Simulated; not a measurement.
Cf, 98 electrons, occupied as [Rn] 5f10 7s2.

Method: scalar-relativistic Kohn-Sham, PBE, spin-polarised, spherical densities, finite nucleus; open shells are filled with parallel spins first (spin-orbit coupling, left out, can overturn this in heavy ions); Fermi nuclear charge, rms radius 5.84 fm (estimated from 0.836 A^(1/3) + 0.57 fm); hard spherical wall at 12 bohr; computed with a radial shooting solver on a logarithmic mesh with Libxc functionals.

Energy parts (eV):
part                       energy
total                  -895609.26
kinetic                1082586.14
electron-nucleus      -2294251.54
Hartree                 330476.96
exchange-correlation    -14420.82

Orbitals (lengths in bohr, moments of r in powers of bohr; <r^-3> diverges for s and p1/2; r(90%) holds 90 % of the orbital's charge):
orbital,occ.,eigenvalue (eV),<r^-3>,<r>,<1/r>,r(90%)
1s down,1,-135485.9,-,0.01240,138.0,0.0231
1s up,1,-135485.9,-,0.01240,138.0,0.0231
2s up,1,-25967.36,-,0.05199,32.58,0.0815
2s down,1,-25967.34,-,0.05199,32.58,0.0815
2p up,3,-21067.64,62450,0.04935,26.21,0.0809
2p down,3,-21067.63,62450,0.04935,26.21,0.0809
3s up,1,-6687.099,-,0.1343,11.93,0.198
3s down,1,-6686.592,-,0.1343,11.94,0.198
3p up,3,-5346.482,15530,0.1400,10.16,0.210
3p down,3,-5345.944,15530,0.1400,10.17,0.210
3d up,5,-4292.461,1622,0.1278,9.355,0.198
3d down,5,-4292.037,1623,0.1278,9.355,0.198
4s up,1,-1764.388,-,0.2889,5.229,0.413
4s down,1,-1764.067,-,0.2890,5.228,0.413
4p up,3,-1327.450,4223,0.3140,4.521,0.453
4p down,3,-1327.186,4222,0.3140,4.520,0.453
4d up,5,-926.1635,407.2,0.3247,4.080,0.479
4d down,5,-925.8675,407.1,0.3246,4.080,0.479
4f up,7,-515.2622,93.37,0.3156,3.742,0.485
4f down,7,-514.7816,93.36,0.3156,3.742,0.485
5s up,1,-401.9174,-,0.5899,2.405,0.831
5s down,1,-400.3731,-,0.5891,2.410,0.830
5p up,3,-263.0427,1067,0.6676,2.052,0.948
5p down,3,-261.0535,1073,0.6665,2.056,0.946
5d up,5,-127.4441,85.83,0.7737,1.719,1.12
5d down,5,-125.1007,86.35,0.7726,1.723,1.12
6s up,1,-56.9862,-,1.300,1.020,1.85
6s down,1,-54.8720,-,1.308,1.013,1.86
6p up,3,-24.7984,159.7,1.650,0.7836,2.40
6p down,3,-23.3158,153.4,1.673,0.7718,2.44
5f up,7,-5.0361,9.689,1.187,1.141,1.92
7s up,1,-4.0348,-,3.893,0.3199,5.78
7s down,1,-3.8450,-,3.978,0.3125,5.91
5f down,3,-2.8146,9.404,1.230,1.119,2.03
6d up,0,-0.8793,3.053,3.624,0.3685,6.09
7p up,0,-0.7614,8.118,5.626,0.2131,8.16
7p down,0,-0.7115,7.832,5.705,0.2099,8.24
6d down,0,-0.5647,2.444,3.916,0.3402,6.59
6f down,0,3.0566,0.06852,7.623,0.1442,9.82
6f up,0,3.0728,0.04375,7.606,0.1426,9.81

The highest occupied level is 5f down at -2.815 eV. The spin density at the nucleus is 1.75 e/bohr^3 (1s 0.05, 2s -2.20, 3s -16.57, 4s 15.79, 5s -57.51, 6s 48.53, 7s 13.67). Summed over all electrons, <r^2> = 90.65 bohr^2, which gives a Langevin (diamagnetic) susceptibility term of -71.8 x 10^-6 cm^3/mol.

Cost: the calculation behind this needed 0.47 s of wall time on one thread (processor not recorded).
